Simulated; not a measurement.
# CH6SiTe: structure from calculated spectroscopic constants

These gas-phase data were calculated for one isomer of CH6SiTe at B3LYP-D3(BJ)/def2-SVP (harmonic, unscaled wavenumbers; equilibrium rotational constants with average atomic masses):

* rotational constants: 17.88, 1.556, 1.483 GHz
* all wavenumbers above 1500 cm⁻¹: 3144, 3074, 2239, 2227, 2202, 2099

Candidates:

(1) `C[SiH2][TeH]`, a singlet
(2) `[SiH3]C[TeH]`, a singlet
(3) `C[Te][SiH3]`, a singlet

Task: Which structure fits?

Result: Candidate (2). 2 modes lie between 2750 and 3290 cm⁻¹, one for each C–H bond, while (1) has 3, (3) has 3.

The same quantities for all candidates:

```
     rotational constants (GHz)         wavenumbers above 1500 cm⁻¹  E above the lowest, B3LYP-D3(BJ)/def2-SVP (kcal/mol)
(1)         13.72, 1.727, 1.599  3138, 3122, 3031, 2224, 2215, 2096                                                   0.0
(2)         17.88, 1.556, 1.483  3144, 3074, 2239, 2227, 2202, 2099                                                  23.5
(3)          6.812, 2.802, 2.06  3186, 3180, 3063, 2234, 2214, 2208                                                  10.1
```

Harmonic stretches to hydrogen usually lie a few per cent above observed fundamentals. Each candidate is one conformer. Atoms past krypton carry core potentials. Programs: an electronic-structure code.

Timing: 6 timed runs behind this (inputs of 9 atoms) took 13 to 83 s of wall time each (median 53 s), on 2 threads of Arm Neoverse V1. Launch command: `dft run input.yaml --threads 2 --pin off --max-ram 4350MiB --events-out events.jsonl --progress --plain --runs-dir runs`. The hosts were shared, and the program was a development build.
